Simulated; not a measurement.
The dubnium ion Db+ inside a hard spherical wall (all orbitals vanish at R), configuration held at [Rn] 5f14 6d2 7s2 and not refilled when levels cross. Calculated with a radial shooting solver on a logarithmic mesh with Libxc functionals: scalar-relativistic Kohn-Sham, LDA (Slater exchange, Perdew-Wang correlation), spin-polarised, spherical densities, finite nucleus; open shells are filled with parallel spins first (spin-orbit coupling, left out, can overturn this in heavy ions); Fermi nuclear charge, rms radius 5.96 fm (estimated from 0.836 A^(1/3) + 0.57 fm). Eigenvalues in eV for spin up, with the zero of energy where the potential of the charges vanishes at infinity; a dash marks a level that is unbound or too diffuse for the functional's potential to be trusted. A positive occupied level is held by the wall or, in an anion where self-interaction has pushed it up, behind a barrier. The pressure on the wall is -dE/dV.

| R (bohr) | E (hartree) | kinetic (hartree) | e(6p) | e(5f) | e(7s) | e(6d) | e(7p, empty) | e(7d, empty) | pressure (GPa) |
|---|---|---|---|---|---|---|---|---|---|
| free | -39429.3365 | 49605.916 | -46.201 | -32.494 | -14.020 | -11.366 | -6.972 | -2.128 | 0 |
| 20 | -39429.3365 | 49605.916 | -46.201 | -32.494 | -14.020 | -11.366 | -6.972 | -2.123 | < 0.0001 |
| 15 | -39429.3365 | 49605.916 | -46.201 | -32.494 | -14.020 | -11.366 | -6.972 | -2.065 | < 0.0001 |
| 12 | -39429.3365 | 49605.916 | -46.201 | -32.494 | -14.020 | -11.366 | -6.971 | -1.858 | < 0.0001 |
| 10 | -39429.3364 | 49605.916 | -46.199 | -32.491 | -14.018 | -11.363 | -6.952 | -1.404 | 0.00124 |
| 8 | -39429.3356 | 49605.928 | -46.153 | -32.444 | -13.980 | -11.323 | -6.779 | -0.035 | 0.0548 |
| 7 | -39429.3318 | 49605.969 | -46.019 | -32.304 | -13.861 | -11.202 | -6.399 | 1.619 | 0.353 |
| 4 | -39428.8787 | 49608.566 | -41.421 | -27.257 | -6.916 | -6.088 | 7.038 | 29.030 | 103 |

Time and hardware: 8 timed runs behind this took 0.27 to 0.32 s of wall time each (median 0.28 s), on one thread (processor not recorded).
